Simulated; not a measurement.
The gradient vanishes at this geometry of H5NSi2 (point group Cs).

```xyz
8

Si     0.9359    -0.4820    -0.3442
Si    -1.2769     0.2412    -0.0188
N      2.2597    -0.0722     0.4599
H      1.1235    -1.4537    -1.4510
H     -1.7774     0.8966    -1.2570
H     -1.3131     1.2040     1.1108
H     -2.1465    -0.9268     0.2853
H      2.1939     0.5876     1.2262
```
Charge 0, spin multiplicity 1.

### Question
A frequency calculation with PBE0/def2-TZVP, restricted follows. What does it show?

### Answer
Minimum. Vibrational wavenumbers (cm⁻¹): 65, 170, 331, 400, 511, 511, 678, 770, 830, 885, 930, 933 (the lowest ones). Another start of this set ends 23.3 kcal/mol lower at this level (N1[SiH2][SiH2]1; C2v).
